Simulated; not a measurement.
Values are calculated unless marked as measured or tabulated.
The americium ion Am8+, 87 electrons, occupied as [Hg] 5f3 6p4 (the NIST ground configuration).

Code: a radial shooting solver on a logarithmic mesh with Libxc functionals. Model: Dirac Kohn-Sham, PBEsol, spin-unpolarised, spherical densities, finite nucleus; open shells fill j = l - 1/2 first; Fermi nuclear charge, rms radius 5.9048 fm.

Energy parts (hartree):
total: -30474.0365
kinetic: 37933.5023
electron-nucleus: -78857.6070
Hartree: 10946.4553
exchange-correlation: -496.3870

Orbitals (lengths in bohr, moments of r in powers of bohr; r(max) is where P^2 peaks; r(90%) holds 90 % of the orbital's charge):
orbital,occ.,eigenvalue (hartree),r(90%),<r^2>,<1/r>,r(max)
1s1/2,2,-4599.337,0.0242,0.0002393,129.7,0.007667
2s1/2,2,-873.1220,0.0854,0.003504,33.05,0.04624
2p1/2,2,-844.1455,0.0737,0.002393,33.07,0.03266
2p3/2,4,-679.0824,0.0878,0.003553,23.65,0.04199
3s1/2,2,-225.8827,0.207,0.02269,11.99,0.1307
3p1/2,2,-212.4276,0.199,0.02028,11.91,0.1207
3p3/2,4,-174.0779,0.226,0.02636,9.415,0.1391
3d3/2,4,-152.5784,0.201,0.01969,9.320,0.1067
3d5/2,6,-144.9362,0.209,0.02130,8.833,0.1115
4s1/2,2,-61.75997,0.435,0.1044,5.147,0.2903
4p1/2,2,-55.58901,0.437,0.1036,5.041,0.2858
4p3/2,4,-45.41836,0.489,0.1304,4.184,0.3212
4d3/2,4,-35.55110,0.495,0.1286,4.008,0.3084
4d5/2,6,-33.69912,0.510,0.1370,3.837,0.3184
4f5/2,6,-20.71211,0.511,0.1279,3.584,0.2685
4f7/2,8,-20.21560,0.519,0.1319,3.519,0.2729
5s1/2,2,-17.14276,0.881,0.4368,2.316,0.5973
5p1/2,2,-14.66899,0.919,0.4694,2.207,0.6119
5p3/2,4,-12.13386,1.03,0.5876,1.889,0.6836
5d3/2,4,-8.46619,1.15,0.7165,1.680,0.7303
5d5/2,6,-8.07887,1.19,0.7627,1.617,0.7529
5f5/2,3,-4.04755,1.60,1.301,1.217,0.8984
5f7/2,0,-3.98569,1.63,1.340,1.196,0.9125
6s1/2,2,-5.64309,1.80,1.837,1.051,1.222
6p1/2,2,-4.81612,1.94,2.124,0.9687,1.303
6p3/2,2,-4.24897,2.15,2.611,0.8533,1.453
6d3/2,0,-3.12289,2.56,3.654,0.7161,1.698
6d5/2,0,-3.04471,2.62,3.838,0.6970,1.744
7s1/2,0,-2.68003,3.30,6.354,0.5539,2.372
7p1/2,0,-2.36784,3.57,7.411,0.5130,2.567
7p3/2,0,-2.17697,3.85,8.661,0.4695,2.796

The highest occupied level is 5f5/2 at -110.14 eV. The density falls to 0.001 e/bohr^3 at r = 2.87 bohr.

Run time: the calculation behind this took 0.25 s of wall time on one thread (processor not recorded).
